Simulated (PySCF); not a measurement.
Isomers of C7H13O2P, mass 160.065 u with the commonest isotopes. Theory: PBE0/pcSseg-1 in PySCF (dipole) on a GFN2-xTB geometry, gas phase. One conformer each, none proved a minimum here; rigid rotors.

Problem. Order these by radius of gyration √(Σ m r²/M), largest first.
A. `[CH3:1][O:2][C:3]1=[C:4]([CH3:5])[CH2:6][P@:7]([CH3:8])(=[O:9])[CH2:10]1` with C1–O2–C3–C4 160°, C3–C4–C6–P7 -18°, C4–C6–P7–C8 -83°, C6–P7–C10–C3 -23°, O2–C3–C10–P7 -161°
B. `[CH3:1][CH2:2][P@@:3]1(=[O:4])[CH2:5][CH2:6][CH:7]=[C:8]1[O:9][CH3:10]` with C1–C2–P3–O4 -50°, C7–C8–O9–C10 -171°, C2–P3–C5–C6 84°, P3–C5–C6–C7 26°, C5–C6–C7–C8 -17°, C2–P3–C8–C7 -94°
C. `[CH3:1][C:2](=[O:3])[CH2:4][P:5]1[CH2:6][CH2:7][O:8][CH2:9][CH2:10]1` with C1–C2–C4–P5 77°, C2–C4–P5–C6 71°, C4–P5–C6–C7 156°, P5–C6–C7–O8 -64°, C6–C7–O8–C9 65°, C7–O8–C9–C10 -66°
D. `[CH:1]#[C:2][P@@:3](=[O:4])([OH:5])[CH2:6][C:7]([CH3:8])([CH3:9])[CH3:10]` with C2–P3–O5–H -110°, C2–P3–C6–C7 164°
E. `[CH3:1][O:2][CH2:3][P:4]1[CH2:5][CH2:6][C:7](=[O:8])[CH2:9][CH2:10]1` with C1–O2–C3–P4 -174°, O2–C3–P4–C5 -167°, C3–P4–C5–C6 159°, P4–C5–C6–C7 -64°, C5–C6–C7–O8 -116°, C6–C7–C9–C10 -63°

Solution. E (2.505 Å), C (2.403 Å), D (2.290 Å), A (2.266 Å), B (2.129 Å).

Problem. Order these by dipole moment, largest first.
A. `[CH3:1][C:2](=[O:3])[CH2:4][P:5]1[CH2:6][CH2:7][O:8][CH2:9][CH2:10]1` with C1–C2–C4–P5 77°, C2–C4–P5–C6 71°, C4–P5–C6–C7 156°, P5–C6–C7–O8 -64°, C6–C7–O8–C9 65°, C7–O8–C9–C10 -66°
B. `[CH3:1][O:2][C:3]1=[C:4]([CH3:5])[CH2:6][P@:7]([CH3:8])(=[O:9])[CH2:10]1` with C1–O2–C3–C4 160°, C3–C4–C6–P7 -18°, C4–C6–P7–C8 -83°, C6–P7–C10–C3 -23°, O2–C3–C10–P7 -161°
C. `[CH3:1][O:2][CH2:3][P:4]1[CH2:5][CH2:6][C:7](=[O:8])[CH2:9][CH2:10]1` with C1–O2–C3–P4 -174°, O2–C3–P4–C5 -167°, C3–P4–C5–C6 159°, P4–C5–C6–C7 -64°, C5–C6–C7–O8 -116°, C6–C7–C9–C10 -63°
D. `[CH:1]#[C:2][P@@:3](=[O:4])([OH:5])[CH2:6][C:7]([CH3:8])([CH3:9])[CH3:10]` with C2–P3–O5–H -110°, C2–P3–C6–C7 164°

Solution. B (3.66 D), C (2.99 D), A (2.72 D), D (2.44 D).

Problem. Order these by out-of-plane moment Σ m c² = (Ia + Ib − Ic)/2, largest first.
A. `[CH3:1][CH2:2][P@@:3]1(=[O:4])[CH2:5][CH2:6][CH:7]=[C:8]1[O:9][CH3:10]` with C1–C2–P3–O4 -50°, C7–C8–O9–C10 -171°, C2–P3–C5–C6 84°, P3–C5–C6–C7 26°, C5–C6–C7–C8 -17°, C2–P3–C8–C7 -94°
B. `[CH:1]#[C:2][P@@:3](=[O:4])([OH:5])[CH2:6][C:7]([CH3:8])([CH3:9])[CH3:10]` with C2–P3–O5–H -110°, C2–P3–C6–C7 164°
C. `[CH3:1][O:2][C:3]1=[C:4]([CH3:5])[CH2:6][P@:7]([CH3:8])(=[O:9])[CH2:10]1` with C1–O2–C3–C4 160°, C3–C4–C6–P7 -18°, C4–C6–P7–C8 -83°, C6–P7–C10–C3 -23°, O2–C3–C10–P7 -161°
D. `[CH3:1][O:2][CH2:3][P:4]1[CH2:5][CH2:6][C:7](=[O:8])[CH2:9][CH2:10]1` with C1–O2–C3–P4 -174°, O2–C3–P4–C5 -167°, C3–P4–C5–C6 159°, P4–C5–C6–C7 -64°, C5–C6–C7–O8 -116°, C6–C7–C9–C10 -63°

Solution. B (109.11 u·Å²), A (90.96 u·Å²), C (74.00 u·Å²), D (56.96 u·Å²).

| SMILES | point group | Ia (u·Å²) | Ib (u·Å²) | Ic (u·Å²) | κ | μa (D) | μb (D) | μc (D) |
| --- | --- | --- | --- | --- | --- | --- | --- | --- |
| COCP1CCC(=O)CC1 | C1 | 188.30 | 873.42 | 947.80 | -0.96 | 2.75 | 1.14 | 0.27 |
| COC1=C(C)C[P@](C)(=O)C1 | C1 | 294.37 | 601.16 | 747.54 | -0.68 | 3.19 | 0.14 | 1.79 |
| C#C[P@@](=O)(O)CC(C)(C)C | C1 | 262.28 | 686.34 | 730.41 | -0.93 | 0.08 | 1.50 | 1.92 |
| CC[P@@]1(=O)CCC=C1OC | C1 | 359.01 | 457.75 | 634.84 | 0.01 | 0.61 | 1.54 | 2.39 |
| CC(=O)CP1CCOCC1 | C1 | 201.18 | 780.17 | 867.27 | -0.93 | 0.28 | 2.60 | 0.76 |

Cost: 5 timed runs behind this (PBE0/pcSseg-1 NMR shielding; inputs of 23 atoms) needed 54 s to 3.3 min of wall time each (median 64 s), on one thread of Arm Neoverse V1 (where recorded). Some hosts were shared, so the times are rough.
